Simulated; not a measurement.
C₁₆H₃₆Si₁₆⁺, a nanocrystal cut from zinc blende SiC (hydrogen-capped). The state is a doublet with charge 1. Geometry PBE-D4/def2-SVP, that of the neutral singlet; atoms count from 1.

```xyz
68

Si   -0.402   -3.266    0.063
Si    2.426   -1.949    0.315
Si   -0.866   -1.756   -2.646
Si    1.962   -0.438   -2.397
Si    3.207   -0.327    2.883
Si    0.376   -1.652    2.629
Si   -0.107   -0.165   -0.074
Si   -2.160    0.159    2.257
Si    0.660    1.435    2.484
Si   -2.936   -1.456   -0.309
Si   -2.619    1.656   -0.427
Si    2.710    1.137    0.170
Si    2.284    2.680   -2.511
Si    0.202    2.930   -0.198
Si   -0.548    1.355   -2.765
Si   -1.837    3.277    2.141
C    -0.493   -3.202    1.960
C     2.225   -1.794    2.201
C     1.460   -3.485   -0.245
C     0.962   -1.864   -3.152
C    -1.082   -1.667   -0.744
C     1.746   -0.367   -0.503
C    -1.428   -0.156   -3.503
C     1.310    1.187   -3.145
C    -3.212   -1.259    1.560
C     2.499    1.222    2.056
C    -0.317   -0.068    1.825
C    -0.778    1.438   -0.874
C    -2.775    1.779    1.467
C    -0.017    3.020    1.687
C    -3.649    0.166   -0.996
C     2.038    2.722   -0.634
H    -1.182   -4.443   -0.476
H     3.888   -2.091   -0.039
H    -1.641   -2.946   -3.160
H     3.430   -0.600   -2.714
H     4.676   -0.473    2.566
H     3.066   -0.240    4.383
H     0.198   -1.556    4.127
H    -2.304    0.231    3.759
H     0.494    1.511    3.984
H    -3.692   -2.649   -0.845
H    -3.130    2.923   -1.070
H     4.173    0.977   -0.169
H     3.748    2.548   -2.852
H     1.778    3.955   -3.141
H    -0.330    4.195   -0.831
H    -1.087    2.627   -3.377
H    -2.001    3.381    3.638
H    -2.361    4.555    1.532
H     0.061   -4.088    2.342
H    -1.526   -3.285    2.349
H     2.611   -2.731    2.664
H     1.795   -4.339    0.385
H     1.699   -3.753   -1.291
H     1.420   -2.845   -2.922
H     0.999   -1.750   -4.259
H    -1.121   -0.235   -4.570
H    -2.527   -0.024   -3.500
H     1.428    1.124   -4.252
H    -3.051   -2.197    2.125
H    -4.281   -0.984    1.703
H     3.046    2.118    2.426
H    -3.856    1.890    1.714
H     0.580    3.881    2.065
H    -3.771    0.156   -2.096
H    -4.669    0.280   -0.565
H     2.596    3.588   -0.211
```

Single mean-field runs in def2-SVP are fitted with def2-universal-jkfit.

Problem. Estimate the Mulliken populations of the heavy atoms from the PBE0/def2-SVP orbitals of the program.

Solution. 
| atom | charge (e) | spin (α − β) |
| --- | --- | --- |
| Si1 | 0.49 | -0.01 |
| Si2 | 0.53 | 0.00 |
| Si3 | 0.49 | -0.01 |
| Si4 | 0.53 | 0.00 |
| Si5 | 0.47 | 0.00 |
| Si6 | 0.53 | 0.00 |
| Si7 | 0.60 | 0.00 |
| Si8 | 0.53 | 0.00 |
| Si9 | 0.55 | 0.01 |
| Si10 | 0.49 | -0.01 |
| Si11 | 0.53 | 0.00 |
| Si12 | 0.54 | 0.00 |
| Si13 | 0.47 | 0.00 |
| Si14 | 0.54 | 0.00 |
| Si15 | 0.53 | 0.00 |
| Si16 | 0.47 | 0.00 |
| C17 | -0.43 | 0.02 |
| C18 | -0.66 | 0.02 |
| C19 | -0.43 | 0.03 |
| C20 | -0.43 | 0.02 |
| C21 | -0.82 | 0.15 |
| C22 | -0.80 | 0.11 |
| C23 | -0.43 | 0.02 |
| C24 | -0.66 | 0.02 |
| C25 | -0.43 | 0.02 |
| C26 | -0.65 | 0.03 |
| C27 | -0.80 | 0.08 |
| C28 | -0.80 | 0.11 |
| C29 | -0.66 | 0.02 |
| C30 | -0.65 | 0.03 |
| C31 | -0.43 | 0.03 |
| C32 | -0.65 | 0.02 |
Mulliken values depend strongly on the basis.

Problem. Where does the spin sit?

Solution. Summed by element: Si -0.01, C 0.70, H 0.31, of 1 unpaired in all. Largest on single atoms: C21 0.15, C22 0.11, C28 0.11.

Problem. And the Mayer bond orders between heavy atoms (over 0.3, the first 40 of 46)?

Solution. Si1–C17 0.99 (1.90 Å); Si1–C19 0.99 (1.90 Å); Si1–C21 0.85 (1.92 Å); Si2–C18 0.94 (1.90 Å); Si2–C19 0.97 (1.90 Å); Si2–C22 0.87 (1.91 Å); Si3–C20 0.98 (1.90 Å); Si3–C21 0.87 (1.92 Å); Si3–C23 0.98 (1.90 Å); Si4–C20 0.98 (1.90 Å); Si4–C22 0.87 (1.91 Å); Si4–C24 0.93 (1.90 Å); Si5–C18 0.91 (1.89 Å); Si5–C26 0.90 (1.89 Å); Si6–C17 0.97 (1.90 Å); Si6–C18 0.93 (1.90 Å); Si6–C27 0.86 (1.91 Å); Si7–C21 0.84 (1.91 Å); Si7–C22 0.91 (1.91 Å); Si7–C27 0.94 (1.91 Å); Si7–C28 0.91 (1.91 Å); Si8–C25 0.97 (1.90 Å); Si8–C27 0.86 (1.91 Å); Si8–C29 0.93 (1.90 Å); Si9–C26 0.93 (1.90 Å); Si9–C27 0.85 (1.91 Å); Si9–C30 0.93 (1.90 Å); Si10–C21 0.85 (1.92 Å); Si10–C25 0.99 (1.90 Å); Si10–C31 0.99 (1.90 Å); Si11–C28 0.87 (1.91 Å); Si11–C29 0.94 (1.90 Å); Si11–C31 0.97 (1.90 Å); Si12–C22 0.85 (1.91 Å); Si12–C26 0.94 (1.90 Å); Si12–C32 0.94 (1.90 Å); Si13–C24 0.91 (1.89 Å); Si13–C32 0.90 (1.89 Å); Si14–C28 0.85 (1.91 Å); Si14–C30 0.94 (1.90 Å).
